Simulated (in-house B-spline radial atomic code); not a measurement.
Spin-orbit splittings of orbital energies (j = l + 1/2 less j = l - 1/2) and ratios of mean radii (lower j over upper j) along the 100-electron series, configuration [Rn] 5f14. Computed with an all-electron radial atomic-structure program (B-spline basis): Dirac-Hartree-Fock, average of the configuration, finite nuclei.

```tsv
ion	Z	splitting of 5d (eV)	radius ratio of 5d	splitting of 5p (eV)	radius ratio of 5p	splitting of 5f (eV)	radius ratio of 5f
No2+	102	16.98	0.962	111.7	0.87702	2.6366	0.96167
Lr3+	103	18.044	0.96165	119.36	0.8744	2.9013	0.96808
Rf4+	104	19.197	0.96136	127.54	0.8718	3.2093	0.9716
Db5+	105	?	?	?	?	?	?
Sg6+	106	21.738	0.96086	145.52	0.86659	3.9151	0.97532
Bh7+	107	23.124	0.96062	155.4	0.86394	4.307	0.9764
Hs8+	108	24.588	0.96038	165.9	0.86125	4.7237	0.9772
Mt9+	109	?	?	?	?	?	?
Ds10+	110	27.752	0.95988	188.94	0.85571	5.6319	0.97826
```

Fill in the row of Db5+.

splitting of 5d (eV): 20.429; radius ratio of 5d: 0.9611; splitting of 5p (eV): 136.25; radius ratio of 5p: 0.8692; splitting of 5f (eV): 3.5486; radius ratio of 5f: 0.97381.

Fill in the row of Mt9+.

splitting of 5d (eV): 26.13; radius ratio of 5d: 0.96013; splitting of 5p (eV): 177.06; radius ratio of 5p: 0.85851; splitting of 5f (eV): 5.1653; radius ratio of 5f: 0.9778.

With what power of Z does the column «splitting of 5f (eV)» change over this range?

A fit of the logarithm of its size against log Z from Z = 102 to 110 has slope 10.13. An unscreened hydrogenic electron would give 4 at low Z; screening makes the apparent power larger near the neutral end, and relativity raises it again at high Z.

Time and hardware: 9 timed runs behind this took 1.3 to 2.1 s of wall time each (median 1.8 s), on one thread (processor not recorded).
